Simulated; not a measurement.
Coupled-cluster diagnostics for [Cu(CN)2F2]2- (CuC2N2F2²⁻).

Geometry of the doublet (B3LYP-D4/def2-SVPD):

Cartesian coordinates in Å:
```
Cu -0.2102 -0.1572 -0.5506
C 0.2774 -1.2979 1.0657
N 0.4954 -1.9505 2.0124
C 0.2209 1.6709 0.2391
N 0.5274 2.7161 0.6671
F -1.7390 0.4527 -1.5728
F 0.4282 -1.4340 -1.8608
```

Correlated methods freeze 15 core orbitals. A multiply charged anion in the gas phase is held together partly by the finite basis. At PBE0-D4/def2-TZVPD a singlet of charge -1 lies 0.41 eV below the triplet at the same geometry.

Q: Estimate the CCSD(T) correlation energy, the shares of MP2 and (T), T1 and the reference's ⟨S²⟩ for: charge -2, doublet, own geometry in def2-SVPD; charge -1, triplet, vertical in def2-SVPD; and the rough time on 4 threads of Arm Neoverse N1 on a shared host.

A: 
```json
{"state": "charge -2, doublet, own geometry", "basis": "def2-SVPD", "correlation (eV)": "-35.556", "MP2 share (%)": "95.8", "(T) share (%)": "3.8", "T1": "0.027", "⟨S²⟩ (pure)": "0.76 (0.75)", "wall time": "8.6 min", "remarks": "–"}
{"state": "charge -1, triplet, vertical", "basis": "def2-SVPD", "correlation (eV)": "-36.056", "MP2 share (%)": "92.3", "(T) share (%)": "4.6", "T1": "0.064", "⟨S²⟩ (pure)": "2.40 (2.00)", "wall time": "15 min", "remarks": "large T1, spin-contaminated"}
```
Customary marks for T1 are 0.02 (closed shells), 0.045 (open shells) and about 0.05 (3d metals). T1 exceeds 0.02 in 2 of 2 rows and 0.045 in 1; the higher it lies, the less the single-reference result can be trusted.
